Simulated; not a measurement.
Coupled-cluster diagnostics for PAu₄⁻.

Geometry of the singlet (B3LYP-D4/def2-SVPD):

```xyz
5

P    -1.061    0.098    1.036
Au   -1.984   -1.533   -0.339
Au    1.114   -0.087    0.213
Au   -1.714    1.822   -0.379
Au    3.646   -0.300   -0.532
```

In the def2 sets Au takes a core potential; there is no spin–orbit coupling. Correlated methods freeze 5 core orbitals; core or outer-core shells of Au are correlated, in sets that lack core-valence functions. No other spin state of charge -1 was run. The structure comes from a short search, and lower isomers may exist.

Estimate the CCSD(T) correlation energy, the shares of MP2 and (T), T1 and the reference's ⟨S²⟩ for: charge -1, singlet, own geometry in def2-SVPD; and the rough time on 4 threads of Arm Neoverse V2 on a shared host.


```
                           state      basis  correlation (eV)  MP2 share (%)  (T) share (%)     T1  ⟨S²⟩ (pure)  wall time
charge -1, singlet, own geometry  def2-SVPD           -44.232          105.1            3.8  0.028  0.00 (0.00)    4.7 min
```
Customary marks for T1 are 0.02 (closed shells), 0.045 (open shells) and about 0.05 (3d metals). T1 exceeds 0.02 in 1 of 1 rows and 0.045 in 0; the higher it lies, the less the single-reference result can be trusted.
